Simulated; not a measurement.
Species: Og. Configuration: [Rn] 5f14 6d10 7s2 7p4 7d2 (a chosen configuration; the ground configuration is not known). Method: Dirac Kohn-Sham, PBE, spin-unpolarised, spherical densities, finite nucleus; open shells fill j = l - 1/2 first; Fermi nuclear charge, rms radius 6.14 fm (estimated from 0.836 A^(1/3) + 0.57 fm); computed with a radial shooting solver on a logarithmic mesh with Libxc functionals.

Spin-orbit splittings of the eigenvalues, e(l+1/2) - e(l-1/2), with zeta = 2 splitting/(2l+1) and mean radii in bohr:

| shell | occ. | splitting (eV) | zeta (eV) | <r> j=l-1/2 | <r> j=l+1/2 |
|---|---|---|---|---|---|
| 2p | 6 | 14770 | 9850 | 0.02738 | 0.04195 |
| 3p | 6 | 3606 | 2404 | 0.08867 | 0.1147 |
| 3d | 10 | 569.7 | 227.9 | 0.09740 | 0.1042 |
| 4p | 6 | 1046 | 697.3 | 0.2025 | 0.2492 |
| 4d | 10 | 157.8 | 63.13 | 0.2400 | 0.2518 |
| 4f | 14 | 47.23 | 13.49 | 0.2306 | 0.2361 |
| 5p | 6 | 311.2 | 207.5 | 0.4112 | 0.4998 |
| 5d | 10 | 42.11 | 16.85 | 0.5220 | 0.5467 |
| 5f | 14 | 9.792 | 2.798 | 0.6061 | 0.6201 |
| 6p | 6 | 74.40 | 49.60 | 0.8451 | 1.055 |
| 6d | 10 | 6.985 | 2.794 | 1.259 | 1.338 |
| 7p | 4 | 10.27 | 6.844 | 2.031 | 2.749 |
| 7d | 2 | 0.2107 | 0.08429 | 5.520 | 6.075 |

The run behind this took 0.25 s on one thread (processor not recorded).
